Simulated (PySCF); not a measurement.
Bonds: Ge1-Ge2 2.423 Å, Ge2-Ge3 2.427 Å, Ge3-Si4 2.383 Å. Ge1 carries H5, H6, H7; Ge2 carries H8, H9; Ge3 carries H10, H11; Si4 carries H12, H13, H14.

Geometry: PBE0-D3(BJ)/def2-SVP; GIAO absolute shieldings from PySCF, gas phase, non-relativistic, averaged over equivalent atoms.

At PBE/pcSseg-1 (pcSseg-2 on Ge) (263 basis functions, 2.7 min wall time on 1 thread of an Intel Xeon, shared host):
```tsv
atoms	σ (ppm)
Ge2	1600.7
Ge1	1603.4
Ge3	1619.1
Si4	435.8
H8/H9	27.23
H5/H6/H7	27.29
H10/H11	27.33
H12/H13/H14	27.34
```

Problem. What do these become at B3LYP/pcSseg-1 (pcSseg-2 on Ge)?

Solution. 
```json
{"atoms": "Ge2", "σ at B3LYP/pcSseg-1 (pcSseg-2 on Ge)": "1608.8", "change": "+8.1"}
{"atoms": "Ge1", "σ at B3LYP/pcSseg-1 (pcSseg-2 on Ge)": "1611.9", "change": "+8.5"}
{"atoms": "Ge3", "σ at B3LYP/pcSseg-1 (pcSseg-2 on Ge)": "1625.7", "change": "+6.6"}
{"atoms": "Si4", "σ at B3LYP/pcSseg-1 (pcSseg-2 on Ge)": "433.9", "change": "-1.9"}
{"atoms": "H8/H9", "σ at B3LYP/pcSseg-1 (pcSseg-2 on Ge)": "27.61", "change": "+0.38"}
{"atoms": "H5/H6/H7", "σ at B3LYP/pcSseg-1 (pcSseg-2 on Ge)": "27.60", "change": "+0.31"}
{"atoms": "H10/H11", "σ at B3LYP/pcSseg-1 (pcSseg-2 on Ge)": "27.70", "change": "+0.37"}
{"atoms": "H12/H13/H14", "σ at B3LYP/pcSseg-1 (pcSseg-2 on Ge)": "27.67", "change": "+0.33"}
```

The largest change is at Ge1 (germanium bonded to Ge, 3 H). Cost: 263 basis functions, 2.1 min wall time on 1 thread of an Intel Xeon, shared host.

Relativistic effects, spin–orbit coupling among them, are left out; they matter for Ge and for the light atoms bonded to it.
